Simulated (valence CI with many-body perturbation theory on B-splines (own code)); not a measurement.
## Forbidden lines of Bk LXXV

Computed by configuration interaction combined with many-body perturbation theory (CI+MBPT): five valence electrons over a frozen Dirac-Fock core [Ar], a basis of 7 s, 7 p, 8 d, 6 f, 4 g, 1 h functions for each j, with the one-electron correlation potential Σ1 (screened to all orders), the two-electron term Σ2, the three-electron term Σ3, Breit, model QED; selected single and double excitations, second order for the rest (own B-spline code, finite nucleus).

No measured spectrum was set against this ion. As an estimate, large intervals hold to a few tenths of a per cent, small ones and those within an open d or f shell to about a per cent. The list stops below the first excitations out of the core. Only levels of the ground parity were solved; by the run's estimate the other parity begins above the list, which can be wrong where configurations are misplaced.

Lines 1 to 15 of 15 in falling wavelength, among levels below 361.98 eV, chosen from the decays that carry over 1 % of a level's rate. Wavelengths and rates use the calculated energies. Electric multipoles are in the length gauge, E1 and E2 with the static RPA response of the core. S is in atomic units (e²a₀⁴ for E2 and M2, e²a₀⁶ for E3), for M1 in squared Bohr magnetons. Weak lines are less certain than strong ones. Lines between different terms over intervals too small for the method are left out, as are lines whose strength nearly cancels. The highest levels of a list are the least certain.

Levels are named by their leading jj configuration (3d3/2^4 stands for four electrons in 3d with j = 3/2), which in mixed levels can hold well under half, so a name can repeat and another be missing. Letters in brackets count levels of one name in rising energy.

| λ vac (nm) | Upper | Lower | Type | A (s⁻¹) | S (a.u.) |
| --- | --- | --- | --- | --- | --- |
| 127.6 | (3d3/2^3 3d5/2^2) J=9/2 | (3d3/2^3 3d5/2^2) J=7/2 [a] | M1 | 3.46e+03 | 2.67e+00 |
| 125.4 | (3d3/2^3 3d5/2^2) J=9/2 | (3d3/2^3 3d5/2^2) J=11/2 | M1 | 3.31e+03 | 2.42e+00 |
| 58.41 | (3d3/2^3 3d5/2^2) J=1/2 | (3d3/2^3 3d5/2^2) J=3/2 [a] | M1 | 7.61e+04 | 1.12e+00 |
| 40.01 | (3d3/2^3 3d5/2^2) J=5/2 [b] | (3d3/2^3 3d5/2^2) J=5/2 [a] | M1 | 7.99e+04 | 1.14e+00 |
| 26.27 | (3d3/2^3 3d5/2^2) J=3/2 [b] | (3d3/2^3 3d5/2^2) J=3/2 [a] | M1 | 8.20e+04 | 2.20e-01 |
| 5.218 | (3d3/2^3 3d5/2^2) J=5/2 [a] | (3d3/2^4 3d5/2) J=5/2 | M1 | 1.98e+08 | 6.24e+00 |
| 4.919 | (3d3/2^3 3d5/2^2) J=7/2 [a] | (3d3/2^4 3d5/2) J=5/2 | M1 | 8.17e+07 | 2.88e+00 |
| 4.838 | (3d3/2^3 3d5/2^2) J=3/2 [a] | (3d3/2^4 3d5/2) J=5/2 | M1 | 1.72e+08 | 2.89e+00 |
| 4.736 | (3d3/2^3 3d5/2^2) J=9/2 | (3d3/2^4 3d5/2) J=5/2 | E2 | 3.72e+04 | 7.92e-05 |
| 4.616 | (3d3/2^3 3d5/2^2) J=5/2 [b] | (3d3/2^4 3d5/2) J=5/2 | M1 | 1.13e+06 | 2.46e-02 |
| 4.616 | (3d3/2^3 3d5/2^2) J=5/2 [b] | (3d3/2^4 3d5/2) J=5/2 | E2 | 1.41e+05 | 1.59e-04 |
| 4.523 | (3d3/2^3 3d5/2^2) J=7/2 [b] | (3d3/2^4 3d5/2) J=5/2 | M1 | 5.30e+06 | 1.45e-01 |
| 4.468 | (3d3/2^3 3d5/2^2) J=1/2 | (3d3/2^4 3d5/2) J=5/2 | E2 | 1.21e+05 | 3.84e-05 |
| 4.085 | (3d3/2^3 3d5/2^2) J=3/2 [b] | (3d3/2^4 3d5/2) J=5/2 | M1 | 7.66e+06 | 7.74e-02 |
| 4.085 | (3d3/2^3 3d5/2^2) J=3/2 [b] | (3d3/2^4 3d5/2) J=5/2 | E2 | 8.79e+04 | 3.57e-05 |

The run behind this took 86 s (wall time) on one thread of Arm Neoverse V1. The host was shared, so the time is rough.
